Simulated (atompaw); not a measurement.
tantalum: PAW (atompaw) pseudisation with LDA (PW92), scalar-relativistic reference atom.

atompaw 4.2.0.5 was run on this input:

```
Ta 73
LDA-PW scalarrelativistic loggrid 2001 logderivrange -2 5 176
6 6 5 4 0 0
6 1 0
5 2 3
0 0 0
c
c
c
c
c
v
c
c
c
c
v
c
c
v
c
2
3.00 2.40 2.05 1.60
y
0.1
n
y
3.45
n
y
0.9
n
custom polynom vanderbiltortho besselshape
3 -0.5 troulliermartins
3.00
3.00
3.00
3.00
1.90
3.00
PWSCFOUT
UPFDX 0.0125d0 UPFXMIN -7.d0 UPFZMESH 73.d0
END
```

Command:

```bash
atompaw < Ta.input > Ta.log
```

Resulting log (summary file):

```
[... start of the log left out ...]
   Valence                  :     -617.01216859900489

 PAW parameters:
       lmax =            2
         rc =    3.0157205243774672
        irc =         1521
   rc_shape =    2.4071839451267358
    rc_vloc =    2.0572549840048375
    rc_core =    1.6088152474348905
   Vloc: Norm-conserving Troullier-Martins with l= 3;e=  -5.0000E-01
   Projector type: polynomial pseudization + Vanderbilt ortho.
   Bessel compensation charge shape zeroed at   2.4072E+00

 Number of basis functions     6
 No.   n  nodes  l      Energy         Cp coeff         Occ
  1    6    5    0   -0.4125325E+00  0.2963599E+03  0.2000000E+01
  2  999    6    0    0.1000000E+00  0.2924574E+02  0.0000000E+00
  3    6    4    1   -0.1085988E+00  0.3866822E+02  0.0000000E+00
  4  999    5    1    0.3450000E+01  0.9056040E-01  0.0000000E+00
  5    5    2    2   -0.2780159E+00  0.2937209E+01  0.3000000E+01
  6  999    3    2    0.9000000E+00  0.8968541E-01  0.0000000E+00

 Eigenvalues of overlap operator (in the basis of projectors):
    1       -1.08519681E+00
    2       -6.54992529E-02
    3        2.75682452E-01
    4        5.12281760E+02
    5        6.07836552E+03
    6        1.20157472E+06

The overlap operator has at least one negative eigenvalue!
It might be not positive definite...
Program is stopping.
This probably means that your projectors are too similar
or that your PAW basis is incomplete.
Advice: try to change your input parameters (f.i. : reference energies).
```

The run stopped because the overlap operator built from these waves and projectors is not positive definite.

The run took about 24 s on one core of a shared server CPU.
